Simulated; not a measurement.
Cost and result for the atomization energy of CH5FOSSi (`C[Si](O)(F)S`) (10 atoms, 9 bonds).

```xyz
10

C    -0.0480    0.9211   -1.1429
Si    0.0522   -0.0874    0.3985
O     0.9394   -1.4538    0.2605
F     0.7687    0.8017    1.5224
S    -1.9083   -0.6324    0.9874
H    -0.6969    1.7879   -0.9975
H    -0.4450    0.3251   -1.9668
H     0.9438    1.2835   -1.4245
H     1.8682   -1.3982    0.4924
H    -1.4740   -1.5475    1.8704
```

The species carries charge 0 and has multiplicity 1. All single points use the PBE0-D4/def2-TZVP geometry. It is one conformer, not always the lowest. Program: an electronic-structure code. All runs use 4 threads of an Arm Neoverse V1 on a shared host. Times are those of one run each, without the atoms' runs, and a repeat can differ threefold. Electronic energies, without spin–orbit coupling; frozen cores. CCSD(T)/CBS adds CCSD(T) − MP2 in def2-TZVPP to the MP2 limit, and its time is that of the two runs behind it. T1 = 0.011.

CCSD(T)/CBS is a level of theory with its own doubt, some kJ/mol a heavy atom from the limit and from the frozen cores, so smaller differences don't rank the functionals.

```tsv
level	functions	wall time	atomization (kJ/mol)	difference from CCSD(T)/CBS	per bond
LDA (SPW92)/def2-TZVPP	247	1.2 s	4371.9	518.9	57.7
revPBE-D4/def2-TZVPP	247	1.9 s	3784.1	-68.9	-7.6
PBE-D4/def2-TZVPP (with forces)	247	2.4 s	3879.4	26.4	2.9
CAM-B3LYP-D4/def2-TZVPP	247	3.5 s	3842.0	-11.0	-1.2
CCSD(T)/def2-SVP	103	4.2 s	3549.0	-304.0	-33.8
r2SCAN-D4/def2-TZVPP (with forces)	247	4.8 s	3849.3	-3.7	-0.4
B2PLYP/def2-TZVPP	247	5.5 s	3786.9	-66.1	-7.3
PBE-QIDH/def2-TZVPP	247	5.5 s	3802.4	-50.6	-5.6
ωB97X-V/def2-TZVPP	247	8 s	3849.6	-3.4	-0.4
ωB97M-V/def2-TZVPP (with forces)	247	12 s	3855.3	2.3	0.3
MP2/def2-QZVPP	461	20 s	3890.9	37.9	4.2
CCSD(T)/def2-TZVPP	247	2.5 min	3739.7	-113.3	-12.6
CCSD(T)/CBS(def2)	–	2.9 min	3853.0	0.0	0.0
```

The D4 term adds +37.1 kJ/mol with B3LYP and +19.4 kJ/mol with PBE0; it sums over pairs of atoms, weighted by their polarisabilities, and B3LYP, whose exchange is more repulsive, gets the larger term. From r2SCAN to r2SCAN0 (25 % exact exchange), in def2-TZVPP and without D4, the atomization energy moves by −66.0 kJ/mol: exact exchange takes away binding that semilocal exchange gives to molecules. At CCSD(T), def2-SVP lies −304.0 kJ/mol from the extrapolated value and def2-TZVPP −113.2 kJ/mol: correlation converges slowly with the basis, and small sets miss more of it in the bonded molecule than in its fragments.

B3LYP here is the variant with VWN-RPA as its local correlation; programs differ in this.
